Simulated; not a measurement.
Species: Pm2+. Configuration: [Kr] 4d10 4f5.25 5s1.75 5p6 (fractional occupations, a model configuration).

All-electron calculation, scalar-relativistic Kohn-Sham, SOGGA, spin-polarised, spherical densities, finite nucleus; open shells are filled with parallel spins first (spin-orbit coupling, left out, can overturn this in heavy ions); Fermi nuclear charge, rms radius 4.962 fm. Program: a radial shooting solver on a logarithmic mesh with Libxc functionals.

Energy parts (hartree):
part                       energy
total                 -10015.1207
kinetic                10680.3791
electron-nucleus      -24329.6148
Hartree                 3858.6393
exchange-correlation    -224.5244

Orbitals (lengths in bohr, moments of r in powers of bohr; r(90%) holds 90 % of the orbital's charge):
1s up: occ. 1; eigenvalue (hartree) -1654.086; <1/r> 67.39; r(90%) 0.0419; <r> 0.02319
1s down: occ. 1; eigenvalue (hartree) -1654.085; <1/r> 67.39; r(90%) 0.0419; <r> 0.02319
2s up: occ. 1; eigenvalue (hartree) -269.3066; <1/r> 15.59; r(90%) 0.153; <r> 0.09899
2s down: occ. 1; eigenvalue (hartree) -269.3050; <1/r> 15.59; r(90%) 0.153; <r> 0.09899
2p up: occ. 3; eigenvalue (hartree) -240.6006; <1/r> 14.66; r(90%) 0.142; <r> 0.08712
2p down: occ. 3; eigenvalue (hartree) -240.5994; <1/r> 14.66; r(90%) 0.142; <r> 0.08712
3s up: occ. 1; eigenvalue (hartree) -59.06518; <1/r> 5.690; r(90%) 0.382; <r> 0.2607
3s down: occ. 1; eigenvalue (hartree) -59.00854; <1/r> 5.694; r(90%) 0.382; <r> 0.2606
3p up: occ. 3; eigenvalue (hartree) -50.04891; <1/r> 5.371; r(90%) 0.388; <r> 0.2589
3p down: occ. 3; eigenvalue (hartree) -49.99261; <1/r> 5.376; r(90%) 0.387; <r> 0.2588
3d up: occ. 5; eigenvalue (hartree) -37.67160; <1/r> 5.099; r(90%) 0.369; <r> 0.2364
3d down: occ. 5; eigenvalue (hartree) -37.62786; <1/r> 5.103; r(90%) 0.368; <r> 0.2361
4s up: occ. 1; eigenvalue (hartree) -12.13963; <1/r> 2.385; r(90%) 0.853; <r> 0.5936
4s down: occ. 1; eigenvalue (hartree) -11.99514; <1/r> 2.386; r(90%) 0.852; <r> 0.5933
4p up: occ. 3; eigenvalue (hartree) -9.18300; <1/r> 2.195; r(90%) 0.915; <r> 0.6287
4p down: occ. 3; eigenvalue (hartree) -9.03764; <1/r> 2.196; r(90%) 0.914; <r> 0.6284
4d up: occ. 5; eigenvalue (hartree) -5.00624; <1/r> 1.921; r(90%) 1.04; <r> 0.6898
4d down: occ. 5; eigenvalue (hartree) -4.85958; <1/r> 1.921; r(90%) 1.04; <r> 0.6898
5s up: occ. 1; eigenvalue (hartree) -2.05361; <1/r> 0.9228; r(90%) 2.06; <r> 1.433
5s down: occ. 0.75; eigenvalue (hartree) -1.95473; <1/r> 0.9073; r(90%) 2.10; <r> 1.454
5p up: occ. 3; eigenvalue (hartree) -1.33959; <1/r> 0.7814; r(90%) 2.44; <r> 1.669
5p down: occ. 3; eigenvalue (hartree) -1.26261; <1/r> 0.7627; r(90%) 2.49; <r> 1.703
4f up: occ. 5.25; eigenvalue (hartree) -0.58453; <1/r> 1.312; r(90%) 1.81; <r> 1.030
4f down: occ. 0; eigenvalue (hartree) -0.45520; <1/r> 1.264; r(90%) 2.00; <r> 1.105

The highest occupied level is 4f up at -15.906 eV. Summed over all electrons, <r^2> = 41.28 bohr^2, which gives a Langevin (diamagnetic) susceptibility term of -32.7 x 10^-6 cm^3/mol. Spin moment in Bohr magnetons: 5.5. The density falls to 0.001 e/bohr^3 at r = 3.56 bohr. The spin density at the nucleus is 54.65 e/bohr^3 (1s 0.20, 2s -0.43, 3s -8.40, 4s -0.34, 5s 63.61). The electron density at the nucleus is 5.13e+05 e/bohr^3 (large components only).

Run time: the run behind this needed 0.33 s on one thread (processor not recorded).
